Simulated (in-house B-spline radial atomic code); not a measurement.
The outermost shell (largest non-relativistic mean radius) with and without relativity; Dirac values are averaged over j. Computed with a B-spline radial code for spherical atoms: non-relativistic Hartree-Fock and Dirac-Hartree-Fock, averages of the configuration (point nuclei without relativity, finite nuclei with it).

For ions that NIST doesn't list, the configuration is carried over from the isoelectronic series.

```csv
ion,configuration,outermost shell,radius non-relativistic (bohr),radius Dirac (bohr),radius change (%),level non-relativistic (eV),level Dirac (eV),spin-orbit splitting (eV)
Si3+,[Ne] 3s1,3s,1.8702,1.8661,-0.21648,-44.666,-44.759,-
Ni3+,[Ar] 3d7,3d,0.88164,0.88508,0.39017,-58.580,-58.196,0.28375
As3+,[Ar] 3d10 4s2,4s,1.8099,1.7841,-1.4277,-47.388,-48.099,-
Rb3+,[Ar] 3d10 4s2 4p4,4p,1.5908,1.5824,-0.52878,-52.944,-53.098,1.099
Zr3+,[Kr] 4d1,4d,1.8238,1.8429,1.0516,-34.159,-33.691,0.14626
In3+,[Kr] 4d10,?,?,?,?,?,?,?
Pr3+,[Xe] 4f2,5p,1.7176,1.6889,-1.6685,-52.224,-52.953,3.3279
Bi3+,[Xe] 4f14 5d10 6s2,?,?,?,?,?,?,?
Po3+,[Xe] 4f14 5d10 6s2 6p1,?,?,?,?,?,?,?
Am3+,[Rn] 5f6,6p,1.7808,1.6741,-5.9928,-51.606,-55.679,12.48
Bh3+,[Rn] 5f14 6d4,6d,1.8446,1.8998,2.9959,-37.711,-35.572,1.7705
Ts3+,[Rn] 5f14 6d10 7s2 7p2,7p,2.617,2.4158,-7.6884,-32.758,-35.476,11.444
```

Question: Fill in the row of In3+.

Answer: outermost shell: 4d; radius non-relativistic (bohr): 1.136; radius Dirac (bohr): 1.1437; radius change (%): 0.67566; level non-relativistic (eV): -57.357; level Dirac (eV): -56.572; spin-orbit splitting (eV): 0.9668.

Question: Fill in the row of Bi3+.

Answer: outermost shell: 6s; radius non-relativistic (bohr): 2.2927; radius Dirac (bohr): 2.058; radius change (%): -10.238; level non-relativistic (eV): -37.986; level Dirac (eV): -42.96.

Question: Fill in the row of Po3+.

Answer: outermost shell: 6p; radius non-relativistic (bohr): 2.4712; radius Dirac (bohr): 2.3824; radius change (%): -3.5938; level non-relativistic (eV): -33.632; level Dirac (eV): -34.542; spin-orbit splitting (eV): 3.5354.

Run times: 24 timed runs behind this needed 0.04 to 2.3 s of wall time each (median 0.47 s), on one thread (processor not recorded).
